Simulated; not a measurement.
A geometry optimisation was started from the structure below. H6O3Si2 (intended: SMILES O[Si](O)(O)[SiH3]), H11 moved onto O3.

```xyz
11

O     -0.3938    -0.9702     1.5821
Si    -0.3890    -0.0356     0.1426
O     -0.9810    -0.9901    -1.1558
O     -1.3952     1.3401     0.3517
Si     1.6992     0.6240    -0.3065
H     -0.0798    -0.3488     2.2864
H     -0.9392    -0.3950    -1.9463
H     -1.3311     1.8325    -0.5052
H      2.2041     1.4362     0.8103
H      2.5563    -0.5573    -0.4843
H     -0.9506    -1.9358    -0.7749
```
Charge 0, spin multiplicity 1.

Q: What does the optimisation end at, by B3LYP (VWN5)/def2-TZVP, restricted?

A: After 32 energy evaluations the energy has fallen by 258.4 kJ/mol and it keeps the bonding that the shown geometry already has, which is not the intended one. The end point (C1): minimum.

Final geometry:
Bonds (Å): O1–Si2 1.655, O1–H6 0.961, Si2–O3 1.999, Si2–O4 1.642, Si2–Si5 2.323, O3–H7 0.979, O3–H11 0.970, O4–H8 0.962, Si5–H9 1.512, Si5–H10 1.515; angles (°): Si2–O1–H6 116.2, O1–Si2–O3 89.9, O1–Si2–O4 105.1, O1–Si2–Si5 125.1, O3–Si2–O4 96.2, O3–Si2–Si5 95.8, O4–Si2–Si5 128.1, Si2–O3–H7 101.7, Si2–O3–H11 111.9, H7–O3–H11 109.3, Si2–O4–H8 116.3, Si2–Si5–H9 94.1, Si2–Si5–H10 92.1, H9–Si5–H10 99.1.

Another start of this set ends 258.2 kJ/mol lower at this level (the intended structure, SMILES O[Si](O)(O)[SiH3]; C1). Bonds are judged by distance (1.2 times the sum of covalent radii, 1.32 for bridging hydrogen, 1.5 where pieces are held stiffly; atoms across a flat four-ring of two O, N, S or halogen bridges, and doubly bridged s-block atoms, are not joined).
